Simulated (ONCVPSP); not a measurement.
Wu-Cohen ONCV dataset for In, scalar-relativistic all-electron reference.

```
Element                 : indium (In)
Generator               : ONCVPSP 4.0.1
Type                    : optimised norm-conserving Vanderbilt (ONCV)
Functional              : Wu-Cohen
Relativity              : scalar-relativistic
Frozen core             : [Ar] 3d10 4s2
Valence charge          : 19
Reference configuration : 4p6 4d10 5s1 (charge +2)
Partial waves           : 5s: rc 2.05 bohr, ncon 3, nbas 6, qcut 3.6 1/bohr, 2 projectors, debl 2.4 Ha; 4p: rc 0.85 bohr, ncon 4, nbas 6, qcut 7.7 1/bohr, 2 projectors, debl 3.2 Ha; 4d: rc 1.40 bohr, ncon 3, nbas 7, qcut 8.8 1/bohr, 2 projectors, debl 0.4 Ha
Local potential         : polynomial inside 0.70 bohr (lpopt 1, dvloc0 0 Ha)
Core correction         : Teter function, fcfact 2.75, rcfact 1.25
```

All-electron outer shells of the reference configuration (Wu-Cohen, scalar-relativistic, ld1.x):

```
shell  level (eV)  outermost node (bohr)  outermost maximum (bohr)
   4s     -137.68                   0.41                      0.77
   4p      -96.18                   0.42                      0.82
   4d      -36.56                   0.40                      0.94
   5s      -23.69                   1.02                      2.03
```

**Question.** Does the generator finish with these settings?

**Answer.** No. ONCVPSP 4.0.1 stopped with "test_data: must have ncon+3 <= nbas <= ncon+5, l= 1": the input breaks a rule of the program on the basis size: nbas must lie between ncon + 3 and ncon + 5.

Timing: the ONCVPSP run behind this lasted 0.01 s of wall time on one thread (processor not recorded).
